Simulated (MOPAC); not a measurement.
Input file for MOPAC: AM1 on H5InO2 (SMILES O.[OH][InH2]), a point of a bond scan (R = 1.682 Å).

```
AM1 1SCF PRECISE CHARGE=0 THREADS=1
H5InO2

In     0.42006639 1    -0.21888565 1    -0.13916988 1
H      0.74273881 1    -1.68269452 1     0.69630060 1
H      1.37729495 1     0.96604287 1    -0.92664450 1
O     -1.56394643 1    -0.04575380 1    -0.71796469 1
H     -2.45472730 1    -1.47276141 1    -0.68942238 1
O     -0.75308330 1     1.19359115 1     1.41674237 1
H     -1.48613523 1     0.97470990 1     0.78551199 1
H     -0.60795005 1     2.14582664 1     1.37558918 1
```

Program output:

```
*******************************************************************************
 **                                                                           **
 **                              MOPAC v23.2.5                                **
 **                                                                           **
 *******************************************************************************
 ** MOPAC's Digital Object Identifier: https://doi.org/10.5281/zenodo.6511958 **
 **                                                                           **
 ** Please cite the open-source release paper for use of this MOPAC version:  **
 ** J. E. Moussa and J. J. P. Stewart (2026)                                  **
 ** MOPAC: An open-source semiempirical molecular orbital program             **
 ** J. Open Source Softw., 11(119), 8025, https://doi.org/10.21105/joss.08025 **
 *******************************************************************************

                              AM1 CALCULATION RESULTS

 *******************************************************************************
 *  AM1        - The AM1 Hamiltonian to be used
 *
 *
 *
 *                 CHARGE ON SYSTEM = 0
 *
 *
 *
 *  PRECISE    - TIGHTER CRITERIA TO BE USED
 *  1SCF       - DO 1 SCF AND THEN STOP
 *  THREADS=1  - MULTI-THREADING NOT USED
 *  T=         - A TIME OF 172800.0 SECONDS REQUESTED
 *  DUMP=N     - RESTART FILE WRITTEN EVERY 7200.0 SECONDS REQUESTED
 *******************************************************************************
AM1 1SCF PRECISE CHARGE=0 THREADS=1
 H5InO2

   ATOM   CHEMICAL          X               Y               Z
  NUMBER   SYMBOL      (ANGSTROMS)     (ANGSTROMS)     (ANGSTROMS)

     1      In          0.42006639  *  -0.21888565  *  -0.13916988  *
     2       H          0.74273881  *  -1.68269452  *   0.69630060  *
     3       H          1.37729495  *   0.96604287  *  -0.92664450  *
     4       O         -1.56394643  *  -0.04575380  *  -0.71796469  *
     5       H         -2.45472730  *  -1.47276141  *  -0.68942238  *
     6       O         -0.75308330  *   1.19359115  *   1.41674237  *
     7       H         -1.48613523  *   0.97470990  *   0.78551199  *
     8       H         -0.60795005  *   2.14582664  *   1.37558918  *



          CARTESIAN COORDINATES

    NO.       ATOM           X           Y           Z

     1        In          0.4201     -0.2189     -0.1392
     2         H          0.7427     -1.6827      0.6963
     3         H          1.3773      0.9660     -0.9266
     4         O         -1.5639     -0.0458     -0.7180
     5         H         -2.4547     -1.4728     -0.6894
     6         O         -0.7531      1.1936      1.4167
     7         H         -1.4861      0.9747      0.7855
     8         H         -0.6080      2.1458      1.3756

  H: (AM1): M.J.S. DEWAR ET AL, J. AM. CHEM. SOC. 107 3902-3909 (1985)
  O: (AM1): M.J.S. DEWAR ET AL, J. AM. CHEM. SOC. 107 3902-3909 (1985)
 In: (AM1): J. J. P. STEWART, J. MOL. MOD., 10, 155-164 (2004)

           Empirical Formula: H5 O2 In  =     8 atoms



      MOLECULAR POINT GROUP   :   C1


      RHF CALCULATION, NO. OF DOUBLY OCCUPIED LEVELS = 10


 -------------------------------------------------------------------------------
 AM1 1SCF PRECISE CHARGE=0 THREADS=1
 H5InO2



     1SCF WAS SPECIFIED, SO BFGS WAS NOT USED
     SCF FIELD WAS ACHIEVED


                              AM1 CALCULATION
                                                       MOPAC v23.2.5 Linux




          FINAL HEAT OF FORMATION =         32.37280 KCAL/MOL =     135.44778 KJ/MOL


          COSMO AREA              =        109.70 SQUARE ANGSTROMS
          COSMO VOLUME            =         90.84 CUBIC ANGSTROMS

          IONIZATION POTENTIAL    =          9.934783 EV
          HOMO LUMO ENERGIES (EV) =         -9.935 -0.438
          NO. OF FILLED LEVELS    =         10
          MOLECULAR WEIGHT        =        151.8583         POINT GROUP:  C1

          MOLECULAR DIMENSIONS (Angstroms)

            Atom       Atom       Distance
            H     8    H     5     4.55731
            H     7    H     3     3.31484
            O     4    H     2     2.89817


          SCF CALCULATIONS        =          1





   ATOM   CHEMICAL          X               Y               Z
  NUMBER   SYMBOL      (ANGSTROMS)     (ANGSTROMS)     (ANGSTROMS)

     1      In          0.42006639  *  -0.21888565  *  -0.13916988  *
     2       H          0.74273881  *  -1.68269452  *   0.69630060  *
     3       H          1.37729495  *   0.96604287  *  -0.92664450  *
     4       O         -1.56394643  *  -0.04575380  *  -0.71796469  *
     5       H         -2.45472730  *  -1.47276141  *  -0.68942238  *
     6       O         -0.75308330  *   1.19359115  *   1.41674237  *
     7       H         -1.48613523  *   0.97470990  *   0.78551199  *
     8       H         -0.60795005  *   2.14582664  *   1.37558918  *

                             CARTESIAN COORDINATES

   1   In        0.420066390    -0.218885650    -0.139169880
   2    H        0.742738810    -1.682694520     0.696300600
   3    H        1.377294950     0.966042870    -0.926644500
   4    O       -1.563946430    -0.045753800    -0.717964690
   5    H       -2.454727300    -1.472761410    -0.689422380
   6    O       -0.753083300     1.193591150     1.416742370
   7    H       -1.486135230     0.974709900     0.785511990
   8    H       -0.607950050     2.145826640     1.375589180


           Empirical Formula: H5 O2 In  =     8 atoms



      MOLECULAR POINT GROUP   :   C1


                  EIGENVALUES
 -37.70369 -31.39130 -19.27930 -16.60626 -15.72907 -13.35322 -12.00954 -11.09339
 -10.80145  -9.93478  -0.43767  -0.06729   0.85408   1.60611   2.51023   3.79898
   5.69437


              NET ATOMIC CHARGES AND DIPOLE CONTRIBUTIONS

  ATOM NO.   TYPE          CHARGE      No. of ELECS.   s-Pop       p-Pop
    1         In           0.104081        2.8959     1.29116     1.60476
    2          H           0.025067        0.9749     0.97493
    3          H           0.030266        0.9697     0.96973
    4          O          -0.581100        6.5811     1.92464     4.65646
    5          H           0.261472        0.7385     0.73853
    6          O          -0.348311        6.3483     1.82576     4.52255
    7          H           0.278838        0.7212     0.72116
    8          H           0.229688        0.7703     0.77031
 DIPOLE           X         Y         Z       TOTAL
 POINT-CHG.     0.381    -0.218     1.217     1.294
 HYBRID        -1.450     0.589    -0.240     1.584
 SUM           -1.070     0.372     0.977     1.496


          ATOMIC ORBITAL ELECTRON POPULATIONS

     Atom    s        px        py        pz
    1 In   1.29116   0.53195   0.66170   0.41111
    2  H   0.97493
    3  H   0.96973
    4  O   1.92464   1.48820   1.31844   1.84983
    5  H   0.73853
    6  O   1.82576   1.55567   1.28166   1.68522
    7  H   0.72116
    8  H   0.77031

 **********************
 *                    *
 * JOB ENDED NORMALLY *
 *                    *
 **********************




 == MOPAC DONE ==
```

The run finished.

Cost: about 0.020 core-seconds (a rough figure).
